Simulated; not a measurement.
Species: Rn+. Configuration: [Hg] 6p5 (the NIST ground configuration). All-electron calculation, Dirac Kohn-Sham, PBEsol, spin-unpolarised, spherical densities, point nucleus; open shells fill j = l - 1/2 first. Program: a radial shooting solver on a logarithmic mesh with Libxc functionals.

Radial electron density D(r) = 4 pi r^2 rho(r):

r (bohr),D(r) (e/bohr)
0.002652,55.82
0.003087,65.59
0.003565,75.57
0.00415,86.57
0.004832,97.59
0.005625,108.0
0.006548,117.1
0.007623,124.0
0.008874,128.1
0.01033,128.9
0.01193,126.8
0.01389,122.4
0.01617,117.3
0.01882,113.9
0.02192,114.7
0.02551,121.2
0.0297,133.1
0.03458,147.5
0.03993,158.9
0.04649,163.6
0.05412,158.4
0.063,145.8
0.07335,133.8
0.08539,130.9
0.0994,139.6
0.1157,152.3
0.1336,155.6
0.1556,141.7
0.1811,115.9
0.2109,95.43
0.2455,92.73
0.2858,102.8
0.3327,107.9
0.3873,96.33
0.4473,73.77
0.5207,50.78
0.6062,37.39
0.7057,32.21
0.8215,28.88
0.9564,23.68
1.113,17.32
1.296,11.94
1.497,8.585
1.743,6.439
2.029,4.890
2.362,3.479
2.75,2.192
3.201,1.181
3.726,0.5327
4.338,0.1980
5.01,0.06375
5.832,0.01511
6.79,0.002667
7.904,0.0003353

D(r) has 4 maxima, at r = 0.00993, 0.0465, 0.128, 0.325 bohr, and minima at 0.0199, 0.0820, 0.232 bohr, inside which lie 2.05, 10.97, 30.12 electrons.

The run behind this needed 0.25 s on one thread (processor not recorded).
